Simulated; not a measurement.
Pa4+, configuration [Rn] 5f1 (the NIST ground configuration).

Calculated with a radial shooting solver on a logarithmic mesh with Libxc functionals: non-relativistic Kohn-Sham, PBE, spin-unpolarised, spherical densities, point nucleus; relativity is left out, which matters for an element this heavy.

Energy parts (eV):
part                       energy
total                  -680516.46
kinetic                 680379.84
electron-nucleus      -1611027.37
Hartree                 261727.37
exchange-correlation    -11596.30

Orbitals (lengths in bohr, moments of r in powers of bohr; r(90%) holds 90 % of the orbital's charge):
| orbital | occ. | eigenvalue (eV) | r(90%) | <1/r> | <r> |
|---|---|---|---|---|---|
| 1s | 2 | -98231.39 | 0.0295 | 90.44 | 0.01662 |
| 2s | 2 | -17023.32 | 0.107 | 21.43 | 0.06959 |
| 2p | 6 | -16463.77 | 0.0946 | 21.48 | 0.05869 |
| 3s | 2 | -4298.726 | 0.252 | 8.428 | 0.1734 |
| 3p | 6 | -4025.938 | 0.244 | 8.392 | 0.1645 |
| 3d | 10 | -3516.433 | 0.220 | 8.342 | 0.1426 |
| 4s | 2 | -1103.416 | 0.528 | 3.805 | 0.3710 |
| 4p | 6 | -978.1813 | 0.533 | 3.728 | 0.3707 |
| 4d | 10 | -744.9657 | 0.542 | 3.575 | 0.3676 |
| 4f | 14 | -422.6721 | 0.550 | 3.332 | 0.3559 |
| 5s | 2 | -269.0746 | 1.08 | 1.756 | 0.7695 |
| 5p | 6 | -221.1127 | 1.14 | 1.667 | 0.8034 |
| 5d | 10 | -137.6306 | 1.30 | 1.468 | 0.8961 |
| 5f | 1 | -44.7222 | 1.97 | 1.024 | 1.269 |
| 6s | 2 | -69.3846 | 2.34 | 0.7770 | 1.661 |
| 6p | 6 | -55.1805 | 2.59 | 0.7022 | 1.826 |

The highest occupied level is 5f at -44.722 eV. The electron density at the nucleus is 5.437e+05 e/bohr^3. Virial ratio -V/T = 2.00020. For comparison, the ionisation energy in NIST's Atomic Spectra Database is 44.3 eV (theoretical). In exact Kohn-Sham theory the highest level is minus the ionisation energy, but local and semilocal functionals leave it too shallow, through self-interaction and a potential that decays too fast; potentials with the right tail come closer. Summed over all electrons, <r^2> = 50.45 bohr^2, which gives a Langevin (diamagnetic) susceptibility term of -40 x 10^-6 cm^3/mol. The density falls to 0.001 e/bohr^3 at r = 3.54 bohr.

Beside tabulated values, note that spin-unpolarised runs miss the spin-polarisation part of the exchange energy of open shells.

The run behind this took 0.12 s (wall time) on one thread (processor not recorded).
